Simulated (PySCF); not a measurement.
Geometry:
```json
{"atom": "C1", "x (Å)": "-1.591", "y (Å)": "-1.431", "z (Å)": "0.177"}
{"atom": "O2", "x (Å)": "-1.074", "y (Å)": "-0.136", "z (Å)": "0.050"}
{"atom": "Si3", "x (Å)": "-0.056", "y (Å)": "0.333", "z (Å)": "-1.192"}
{"atom": "Ge4", "x (Å)": "0.187", "y (Å)": "2.686", "z (Å)": "-0.968"}
{"atom": "C5", "x (Å)": "1.598", "y (Å)": "-0.553", "z (Å)": "-1.064"}
{"atom": "Si6", "x (Å)": "2.328", "y (Å)": "-0.602", "z (Å)": "0.672"}
{"atom": "H7", "x (Å)": "-2.052", "y (Å)": "-1.789", "z (Å)": "-0.763"}
{"atom": "H8", "x (Å)": "-0.815", "y (Å)": "-2.158", "z (Å)": "0.477"}
{"atom": "H9", "x (Å)": "-2.369", "y (Å)": "-1.429", "z (Å)": "0.956"}
{"atom": "H10", "x (Å)": "-0.699", "y (Å)": "-0.007", "z (Å)": "-2.507"}
{"atom": "H11", "x (Å)": "0.647", "y (Å)": "3.070", "z (Å)": "0.450"}
{"atom": "H12", "x (Å)": "1.241", "y (Å)": "3.205", "z (Å)": "-1.968"}
{"atom": "H13", "x (Å)": "-1.142", "y (Å)": "3.407", "z (Å)": "-1.261"}
{"atom": "H14", "x (Å)": "1.489", "y (Å)": "-1.589", "z (Å)": "-1.430"}
{"atom": "H15", "x (Å)": "2.315", "y (Å)": "-0.056", "z (Å)": "-1.741"}
{"atom": "H16", "x (Å)": "1.487", "y (Å)": "-1.448", "z (Å)": "1.570"}
{"atom": "H17", "x (Å)": "2.403", "y (Å)": "0.776", "z (Å)": "1.246"}
{"atom": "H18", "x (Å)": "3.709", "y (Å)": "-1.177", "z (Å)": "0.645"}
```

Geometry: PBE0-D3(BJ)/def2-SVP; GIAO absolute shieldings from PySCF, gas phase, non-relativistic, averaged over equivalent atoms.

At PBE0/pcSseg-1 (200 basis functions, 64 s wall time on 1 thread of an Arm Neoverse N1, shared host):
| atoms | σ (ppm) |
| --- | --- |
| C1 | 129.8 |
| C5 | 190.9 |
| O2 | 323.7 |
| Si3 | 338.3 |
| Si6 | 423.7 |
| Ge4 | 1686.3 |
| H10 | 25.76 |
| H16/H17/H18 | 27.21 |
| H7/H8/H9 | 27.69 |
| H11/H12/H13 | 27.84 |
| H14 | 30.63 |
| H15 | 31.68 |

**Question.** Predict the values at B97-2/pcSseg-1 on the same geometry.

**Answer.** 
```
      atoms  σ at B97-2/pcSseg-1  change
         C1                129.2    -0.6
         C5                190.1    -0.8
         O2                321.6    -2.1
        Si3                345.4    +7.1
        Si6                426.4    +2.7
        Ge4               1670.3   -16.0
        H10                25.99   +0.23
H16/H17/H18                27.40   +0.19
   H7/H8/H9                27.80   +0.11
H11/H12/H13                27.99   +0.15
        H14                30.78   +0.15
        H15                31.79   +0.11
```

The largest change is at Ge4 (germanium bonded to Si, 3 H). Cost: 200 basis functions, 54 s wall time on 1 thread of an Arm Neoverse N1, shared host.

Relativistic effects, spin–orbit coupling among them, are left out; they matter for Ge and for the light atoms bonded to it.
